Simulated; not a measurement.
Values are calculated unless marked as measured or tabulated.
Task: The mean radii <r> (bohr) of the occupied orbitals of an atom or ion are listed with their occupations. Code: a radial shooting solver on a logarithmic mesh with Libxc functionals. Model: scalar-relativistic Kohn-Sham, SCAN, spin-polarised, spherical densities, finite nucleus; meta-GGA in the generalised Kohn-Sham scheme; Fermi nuclear charge, rms radius of each element as measured or else 0.836 A^(1/3) + 0.57 fm.

orbital  occ.      <r>
1s up       1  0.01504
1s down     1  0.01504
2s up       1  0.06294
2s down     1  0.06287
2p up       3  0.05765
2p down     3  0.05757
3s up       1   0.1565
3s down     1   0.1569
3p up       3   0.1572
3p down     3   0.1577
3d up       5   0.1408

Name the element and its charge. Open shells, if any, are filled with parallel spins first.

Result: Z = 86, radon, charge +63: Rn63+ in [Ar] 3d5. The 1s radius gives Z: for a bare nucleus <r> = (2 gamma + 1)/(2Z) with gamma = sqrt(1 - (Z/c)^2), 0.01487 bohr for Z = 86, and screening makes it slightly larger (0.01504 here). The occupations add up to 23, and the charge is Z minus that.

Run time: the run behind this took 0.13 s of wall time on one thread (processor not recorded).
